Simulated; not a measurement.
Mc0.4+, 114.6 electrons, occupied as [Rn] 5f14 6d10 7s1.6 7p3 (fractional occupations, a model configuration).

Calculated with a radial shooting solver on a logarithmic mesh with Libxc functionals: Dirac Kohn-Sham, LDA (Slater exchange, Perdew-Wang correlation), spin-unpolarised, spherical densities, finite nucleus; open shells fill j = l - 1/2 first; Fermi nuclear charge, rms radius 6.1 fm (estimated from 0.836 A^(1/3) + 0.57 fm).

Energy parts (hartree):
| part | energy |
|---|---|
| total | -50954.9243 |
| kinetic | 75078.5941 |
| electron-nucleus | -143281.7886 |
| Hartree | 17966.3259 |
| exchange-correlation | -718.0557 |

Orbitals (lengths in bohr, moments of r in powers of bohr; <r^-3> diverges for s and p1/2; r(90%) holds 90 % of the orbital's charge):
| orbital | occ. | eigenvalue (hartree) | <r^4> | r(90%) | <r^-3> | small-component weight |
|---|---|---|---|---|---|---|
| 1s1/2 | 2 | -7561.096 | 5.261e-08 | 0.0179 | - | 2.20e-01 |
| 2s1/2 | 2 | -1557.138 | 6.167e-06 | 0.0621 | - | 5.48e-02 |
| 2p1/2 | 2 | -1522.937 | 3.125e-06 | 0.0519 | - | 5.58e-02 |
| 2p3/2 | 4 | -1058.647 | 0.00001039 | 0.0706 | 82200 | 4.11e-02 |
| 3s1/2 | 2 | -420.0253 | 0.0002243 | 0.152 | - | 1.93e-02 |
| 3p1/2 | 2 | -402.1060 | 0.0001780 | 0.144 | - | 1.95e-02 |
| 3p3/2 | 4 | -289.3305 | 0.0004218 | 0.178 | 22640 | 1.51e-02 |
| 3d3/2 | 4 | -260.0357 | 0.0002519 | 0.157 | 4113 | 1.50e-02 |
| 3d5/2 | 6 | -241.4505 | 0.0003114 | 0.166 | 2667 | 1.41e-02 |
| 4s1/2 | 2 | -121.7372 | 0.004201 | 0.314 | - | 7.58e-03 |
| 4p1/2 | 2 | -112.6969 | 0.003989 | 0.311 | - | 7.54e-03 |
| 4p3/2 | 4 | -80.27176 | 0.008341 | 0.373 | 6719 | 5.84e-03 |
| 4d3/2 | 4 | -65.94306 | 0.007808 | 0.368 | 1201 | 5.61e-03 |
| 4d5/2 | 6 | -60.86886 | 0.009272 | 0.384 | 748.8 | 5.27e-03 |
| 4f5/2 | 6 | -42.09033 | 0.007410 | 0.365 | 205.7 | 4.92e-03 |
| 4f7/2 | 8 | -40.58361 | 0.008023 | 0.372 | 185.1 | 4.78e-03 |
| 5s1/2 | 2 | -32.61998 | 0.05946 | 0.605 | - | 2.93e-03 |
| 5p1/2 | 2 | -28.47391 | 0.06381 | 0.617 | - | 2.83e-03 |
| 5p3/2 | 4 | -18.96549 | 0.1318 | 0.739 | 1963 | 2.13e-03 |
| 5d3/2 | 4 | -12.86370 | 0.1696 | 0.790 | 320.3 | 1.89e-03 |
| 5d5/2 | 6 | -11.54555 | 0.2029 | 0.826 | 195.1 | 1.75e-03 |
| 6s1/2 | 2 | -6.49093 | 0.9640 | 1.21 | - | 9.11e-04 |
| 6p1/2 | 2 | -4.92709 | 1.235 | 1.29 | - | 8.17e-04 |
| 5f5/2 | 6 | -4.28108 | 0.3891 | 0.973 | 41.21 | 1.32e-03 |
| 5f7/2 | 8 | -3.98879 | 0.4284 | 0.996 | 36.46 | 1.27e-03 |
| 6p3/2 | 4 | -2.80553 | 3.000 | 1.61 | 411.5 | 5.43e-04 |
| 6d3/2 | 4 | -0.97291 | 8.504 | 2.09 | 46.16 | 3.46e-04 |
| 6d5/2 | 6 | -0.79045 | 11.58 | 2.26 | 26.25 | 3.00e-04 |
| 7s1/2 | 1.6 | -0.74837 | 34.60 | 2.98 | - | 1.62e-04 |
| 7p1/2 | 2 | -0.39764 | 79.47 | 3.68 | - | 1.08e-04 |
| 7p3/2 | 1 | -0.19954 | 312.4 | 5.19 | 31.75 | 5.11e-05 |

The highest occupied level is 7p3/2 at -5.430 eV. The electron density at the nucleus is 4.587e+07 e/bohr^3. The density falls to 0.001 e/bohr^3 at r = 4.57 bohr.

Run time: the run behind this took 0.2 s (wall time) on one thread (processor not recorded).
